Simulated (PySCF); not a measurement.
Checking a proposed structure

A compound C6H4ClF gives the data below (simulated from a calculation) and was assigned the structure `Fc1ccccc1Cl`.

13C{1H} NMR (computed): δ 171.2 (C), 140.2 (C), 136.5 (CH, 2C), 122.5 (CH, 2C).

1H NMR (300 MHz, computed): δ 7.60 (m, 2H), 7.32 (m, 2H).

Rapidly exchanging positions averaged, a single conformation, gas phase, non-relativistic Hamiltonian. GIAO PBE0/pcSseg-1 shieldings; geometry from GFN2-xTB; PySCF.

Chemical shifts δ = σref − σ; 1H (31.72 ppm) and 13C (186.93 ppm) against TMS, all at this level.

Question: Compare with the shifts computed for the proposed structure, pairing carbons in order of shift.

Answer: Mapped SMILES: `[F:1][c:2]1[cH:3][cH:4][cH:5][cH:6][c:7]1[Cl:8]`. Hydrogens are named by the atom that carries them.

| atom | computed for proposal | given list | difference |
| --- | --- | --- | --- |
| C2 | 168.8 | 171.2 | -2.4 |
| C6 | 137.5 | 140.2 | -2.7 |
| C4 | 133.4 | 136.5 | -3.1 |
| C7 | 133.2 | 136.5 | -3.3 |
| C5 | 129.6 | 122.5 | +7.1 |
| C3 | 122.8 | 122.5 | +0.3 |

The rms difference is 3.7 ppm and the largest +7.1 ppm at C5 (aromatic CH). The proposal also would give 6 carbon signals, not 4. The carbon types in order of shift don't match either: C, CH, CH, C, CH, CH for the proposal against C, C, CH, CH, CH, CH in the data. The proposal doesn't fit.

Question: Which isomer fits?

Answer: 1-chloro-4-fluorobenzene (Fc1ccc(Cl)cc1).

1. Carbon types of the structure: 2 × C, 4 × CH, which accounts for all hydrogens.
2. δC 171.2: aromatic carbon bearing fluorine; σ withdrawal by the attached heteroatom moves it downfield of the ring CH carbons.
3. δC 140.2: aromatic carbon bearing chlorine.
4. δC 136.5, 122.5: aromatic CH.
5. δH 7.60, 7.32: hydrogen on an aromatic CH; the ring current deshields protons in the ring plane.

Other isomers checked: Fc1cccc(Cl)c1 (rms 4.2 ppm); C=C1C=C(Cl)/C1=C/F (rms 13.3 ppm).

This is the structure that produced the data.

Carbons that carry Cl, above all several Cl atoms, come out too deshielded, partly because spin–orbit coupling is missing. Splittings by 19F in the carbon and heteronuclear signals aren't shown, as no couplings were computed. Shifts are as computed. Against solution values, carbons near 30 ppm lie about +3 ppm off and those near 130 ppm about +5 ppm; carbons on Cl a further +6 ppm. Of 1211 compounds with measured shifts, 218 miss one by over three times the rms of a fit or turn the order of signals round; such compounds aren't used in these exercises. Multiplicities follow the n + 1 count of equivalent neighbours, as no J values were calculated; m marks all less simple cases, F and P coupling included.

Cost: 4 timed runs behind this (PBE0/pcSseg-1 NMR shielding; inputs of 12 atoms) took 16 to 32 s of wall time each, on one thread (processor not recorded).
